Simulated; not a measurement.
Reaction (adduct formation): `CNC` + `[GaH3]` → `C[NH+](C)[GaH3-]`

Gas-phase electronic energies from the program, PBE0-D4/def2-TZVP geometries. CBS: MP2 limit from def2 TZ/QZ plus the TZ coupled-cluster correction, frozen cores. DFT in def2-TZVPP. B3LYP here is the variant with VWN-RPA as its local correlation; programs differ in this. HSE06 is defined as in plane-wave codes. For Ga outer-core shells are correlated without core-valence functions, which leaves a few kJ/mol of doubt a bond. Scalar relativity is left out up to krypton.

`CNC`:

Cartesian coordinates in Å:
```
C 0.323 0.642 -0.971
N 0.446 -0.534 -0.142
C -0.317 -0.439 1.080
H 0.870 0.499 -1.906
H 0.770 1.499 -0.456
H -0.718 0.913 -1.217
H 0.158 -1.352 -0.663
H 0.094 0.360 1.705
H -0.239 -1.371 1.643
H -1.387 -0.216 0.926
```

`[GaH3]`:

Z-matrix (Å, degrees):
```
Ga
H 1 1.568
H 1 1.568 2 120.0
H 1 1.568 2 120.0 3 -179.9
```

`C[NH+](C)[GaH3-]`:

```xyz
14

C    -1.442    0.289    0.215
N    -0.163   -0.414    0.118
C     0.662   -0.230    1.311
Ga    0.894    0.161   -1.641
H    -2.034    0.088   -0.678
H    -2.004   -0.013    1.105
H    -1.248    1.361    0.264
H    -0.342   -1.406   -0.008
H     0.925    0.825    1.395
H     1.583   -0.805    1.207
H     0.136   -0.540    2.220
H     2.153   -0.789   -1.493
H     1.081    1.695   -1.293
H    -0.199   -0.223   -2.721
```

```csv
level,ΔE (kcal/mol),difference from CCSD(T)/CBS
LDA (SPW92),-35.2,-5.1
B97M-V,-28.2,1.9
B3LYP-D4,-27.5,2.6
HSE06-D4,-28.6,1.5
CAM-B3LYP-D4,-28.4,1.7
ωB97M-V,-28.2,1.9
PBE,-25.0,5.1
revPBE,-20.2,9.9
BLYP,-20.3,9.8
r2SCAN0,-29.0,1.1
BHLYP,-24.6,5.5
LC-ωPBE,-27.0,3.1
MP2/def2-SVP,-31.5,-1.4
CCSD/def2-SVP,-29.8,0.3
CCSD(T)/def2-SVP,-30.8,-0.7
MP2/CBS(def2),-30.6,-0.5
CCSD(T)/CBS,-30.1,0
```

Largest T1 diagnostic among the species: 0.013.

The D4 term adds −4.9 kcal/mol with B3LYP and −2.6 kcal/mol with PBE0; it sums over pairs of atoms, weighted by their polarisabilities, and B3LYP, whose exchange is more repulsive, gets the larger term. In def2-TZVPP, CCSD(T) changes the Hartree–Fock value by −9.3 kcal/mol (the triples alone add −1.2 kcal/mol) and MP2 changes it by −9.8 kcal/mol. Leaving LDA and LC-ωPBE aside and taking each functional with its dispersion term where it has one, the values, not all of them listed here, spread over 3.9 kcal/mol, from r2SCAN0-D4 to B2PLYP. LDA lies −10.2 kcal/mol from PBE without D4.

CCSD(T)/CBS has its own doubt, a few kJ/mol and more with outer-core shells, so smaller differences from it don't rank the levels.

Wall-clock times of runs on species here (4 to 14 atoms): CCSD(T)/def2-SVP single point (3 runs), 0.65 to 14 s each; CAM-B3LYP-D4/def2-TZVPP single point (3 runs), 0.8 to 5.5 s each; r2SCAN0-D4/def2-TZVPP single point (3 runs), 1.4 to 8.5 s each; B97M-V/def2-TZVPP single point (3 runs), 2.4 to 14 s each; PBE0-D4/def2-TZVP relaxation (3 runs), 2.3 to 47 s each; PBE0-D4/def2-TZVP vibrational analysis (3 runs), 14 s to 5.8 min each. They ran on 2 to 4 threads (processor not recorded). The program was a development build.
